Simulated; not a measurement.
Consider the isomerisation: `C=C=C[SiH2][SiH3]` → `C#C[SiH2]C[SiH3]`.

Computed with an electronic-structure code on PBE0-D4/def2-TZVP structures; ΔE is electronic, products minus reactants. CCSD(T)/CBS adds triple-zeta CCSD(T) − MP2 to the extrapolated MP2 energy (def2 sets, frozen cores). Functionals use def2-TZVPP. One conformer a species, not always the lowest.

Task: Is it downhill or uphill in electronic energy at CCSD(T)/CBS, and by how much? (Estimate.)

Result: The calculation gave: Downhill: ΔE = -55.1 kJ/mol.

Task: What do these levels give: B2PLYP, PBE, r2SCAN, HF/def2-QZVPP, SCS-MP2/def2-QZVPP, CCSD/CBS(def2)? (An estimate is asked.)

Result: the program gave: B2PLYP -47.1, PBE -11.7, r2SCAN -27.7, HF/def2-QZVPP -55.9, SCS-MP2/def2-QZVPP -71.4, CCSD/CBS(def2) -56.7 kJ/mol.

Largest T1 diagnostic among the species: 0.013.

From PBE to PBE0 (25 % exact exchange), in def2-TZVPP and without D4, ΔE moves by −10.4 kJ/mol.

Wall-clock times of runs on species here (13 atoms): PBE0-D4/def2-TZVPP single point (2 runs), 3.7 to 3.8 s each; CCSD(T)/def2-TZVPP single point (2 runs), 3.4 to 3.5 min each. They ran on 4 threads of Arm Neoverse V1. The hosts were shared, so the times are rough. The program was a development build.
